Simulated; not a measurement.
Species: Fm3.625+. Configuration: [Rn] 5f10.375 (fractional occupations, a model configuration). All-electron calculation, scalar-relativistic Kohn-Sham, r2SCAN, spin-unpolarised, spherical densities, finite nucleus; meta-GGA in the generalised Kohn-Sham scheme; Fermi nuclear charge, rms radius 5.89 fm (estimated from 0.836 A^(1/3) + 0.57 fm). Program: a radial shooting solver on a logarithmic mesh with Libxc functionals.

Normalised radial functions P(r) = r R(r), r in bohr:

r               6p       5f
0.0008978   0.0027   0.0000
0.001037    0.0034   0.0000
0.001197    0.0043   0.0000
0.001383    0.0054   0.0000
0.00161     0.0068   0.0000
0.001859    0.0085   0.0000
0.002147    0.0106   0.0000
0.00248     0.0132   0.0000
0.002864    0.0164   0.0000
0.003307    0.0204   0.0000
0.00385     0.0256   0.0000
0.004447    0.0316   0.0000
0.005135    0.0388   0.0000
0.005931    0.0475   0.0000
0.006849    0.0579   0.0001
0.007974    0.0706   0.0001
0.009209    0.0846   0.0002
0.01064     0.1003   0.0003
0.01228     0.1173   0.0005
0.01418     0.1351   0.0008
0.01651     0.1537   0.0014
0.01907     0.1693   0.0023
0.02202     0.1809   0.0038
0.02544     0.1858   0.0062
0.02938     0.1807   0.0098
0.0342      0.1610   0.0160
0.03949     0.1257   0.0248
0.04561     0.0731   0.0381
0.05268     0.0047   0.0573
0.06084    -0.0743   0.0845
0.07026    -0.1536   0.1218
0.08179    -0.2215   0.1738
0.09446    -0.2527   0.2360
0.1091     -0.2354   0.3092
0.126      -0.1612   0.3891
0.1455     -0.0354   0.4673
0.1694      0.1275   0.5342
0.1956      0.2684   0.5661
0.2259      0.3476   0.5498
0.2609      0.3260   0.4705
0.3013      0.1915   0.3211
0.3508     -0.0433   0.0925
0.4051     -0.2871  -0.1724
0.4679     -0.4678  -0.4540
0.5403     -0.5130  -0.7145
0.624      -0.3899  -0.9174
0.7264     -0.1012  -1.0413
0.839       0.2507  -1.0665
0.9689      0.5899  -1.0129
1.119       0.8410  -0.9017
1.292       0.9615  -0.7574
1.492       0.9471  -0.6019
1.737       0.8164  -0.4443
2.007       0.6311  -0.3132
2.317       0.4349  -0.2062
2.676       0.2651  -0.1254
3.091       0.1415  -0.0696
3.598       0.0620  -0.0333
4.155       0.0239  -0.0145
4.799       0.0076  -0.0055

6p: eigenvalue -62.857 eV, 4 radial nodes at r = 0.0532, 0.151, 0.342, 0.758 bohr, <r> = 1.52 bohr, 90 % of the charge inside 2.17 bohr. 5f: eigenvalue -45.163 eV, 1 radial node at r = 0.370 bohr, <r> = 1.03 bohr, 90 % of the charge inside 1.62 bohr.

The run behind this needed 0.19 s of wall time on one thread (processor not recorded).
